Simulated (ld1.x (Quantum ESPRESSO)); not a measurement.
## plutonium (Pu): TM semilocal pseudisation with LDA (PZ), scalar-relativistic reference atom.

ld1.x (Quantum ESPRESSO) 7.5 input, shortened:

```
&input
   title='Pu', zed=94., rel=1, dft='PZ', iswitch=3,
   config='[Rn] 5f6 6d0 7s1.5 7p0.5'
 /
 &inputp
   pseudotype=1, tm=.true., lloc=2,
   nlcc=.false.
 /
4
7S  1  0   1.50   0.00  2.80  2.80  0.0
7P  2  1   0.50   0.00  4.00  4.00  0.0
5F  4  3   6.00   0.00  1.60  1.60  0.0
6D  3  2   0.00   0.00  3.25  3.25  0.0
 &test
   configts(1)='5f6 6d0 7s1.5 7p0.5'
 /
```

* Cutoffs needed: 100 Ry and 120 Ry (the cutoffs (Ry, on a coarse ladder) from which the occupation-weighted sum of valence levels, in a spherical-Bessel basis at the reference potential, stays within 10 and 1 mRy of its value at 400 Ry)
* Ghost test: no extra level below or beside the all-electron valence levels (s, p, f, d tested); the semilocal form is local in each channel, so this says nothing of the separable form that plane-wave codes build from it (spherical-Bessel basis up to 400 Ry, 20 bohr box)
* Largest excitation error: -235 meV (all-electron minus pseudo) for 5f7 6d0 7s0 7p0, out of 7 test configurations

The run behind this took 3.9 s of wall time on one thread (processor not recorded).
